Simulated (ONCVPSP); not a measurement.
# Before and after: ONCV potential for Es (Z = 99)

* Element: Es (Z = 99)
* Generator: ONCVPSP 4.0.1
* Type: optimised norm-conserving Vanderbilt (ONCV)
* Functional: PBE
* Relativity: scalar-relativistic
* Frozen core: [Xe] 4f14 5d10
* Valence charge: 21
* Reference configuration: 5f10 6s2 6p6 6d1 7s2
* Partial waves: 6s+7s: rc 2.00 bohr, ncon 3, nbas 6, qcut 5.1 1/bohr, 2 projectors; 6p: rc 2.55 bohr, ncon 4, nbas 9, qcut 5.1 1/bohr, 2 projectors, debl 0.9 Ha; 6d: rc 4.00 bohr, ncon 5, nbas 10, qcut 4.8 1/bohr, 3 projectors, debl 3.4 Ha; 5f: rc 1.40 bohr, ncon 4, nbas 8, qcut 14.5 1/bohr, 2 projectors, debl 3.8 Ha
* Local potential: polynomial inside 0.85 bohr (lpopt 3, dvloc0 0 Ha)
* Core correction: polynomial model core, fcfact 0.35

In the p channel the program set the typed energies aside and used -1.016, 0.250 Ha.

Change: all radii but the core radius scaled by about 0.77 (s 1.54, p 1.96, d 3.08, f 1.08 bohr); local potential polynomial inside 0.66 bohr (lpopt 3, dvloc0 0 Ha).

Cutoffs: the cutoffs (Ha) at which the residual kinetic energy of the hardest occupied pseudo-wave falls to 1 and 0.1 mHa per electron; they do not see the model core or the augmentation charge, which bear on the density cutoff. Errors are all-electron minus pseudo energies relative to the spin-unpolarised reference configuration.

Problem. What does the change do?

Solution. The potential gets harder (70 Ha and 80 Ha → 83 Ha and 94 Ha); the bound ghosts move from p, s to d, p, s; the number of tests with a reliable result goes from 3 to 4; of the 3 tests that both files solve, the error grows in 3 and shrinks in 0 by more than 15 % and 0.3 meV (median size 62.6 → 85.7 meV). A smaller radius makes the pseudo-wave follow the all-electron one further in, where it bends more sharply, so more plane waves are needed. That the errors move this way runs against the usual rule that smaller radii transfer better.

| quantity | base | changed |
| --- | --- | --- |
| cutoff, loose | 70 Ha | 83 Ha |
| cutoff, tight | 80 Ha | 94 Ha |
| loose cutoff by channel | s 10 Ha, p 6.6 Ha, d 5.8 Ha, f 70 Ha | s 34 Ha, p 11 Ha, d 6.4 Ha, f 83 Ha |
| bound ghosts | s, p | s, p, d |
| GHOST(+) flags under 300 eV | d at 86.3 eV | s at 94.8 eV |
| tests with a reliable result | 3 of 4 | 4 of 4 |
| error for 5f11 6s2 6p6 6d0 7s2, meV [ΔE -5.68 eV] | -65 | -81 |
| error for 5f11 6s2 6p6 6d0 7s1, meV [ΔE 0.98 eV] | -63 | -86 |
| error for 5f11 6s2 6p6 6d0 7s0, meV [ΔE 13.46 eV] | -57 | -94 |
| rms error of d²Exc/dni dnj with the model core, mHa | 1.31 | 0.72 |

 A true bound ghost makes a file unfit for plane-wave use even where its test errors are small: the radial tests pick states by their node count and pass the ghost by.

Of two timed runs behind this, the shorter took 7.7 s of wall time and the longer 8.5 s, on one thread (processor not recorded).
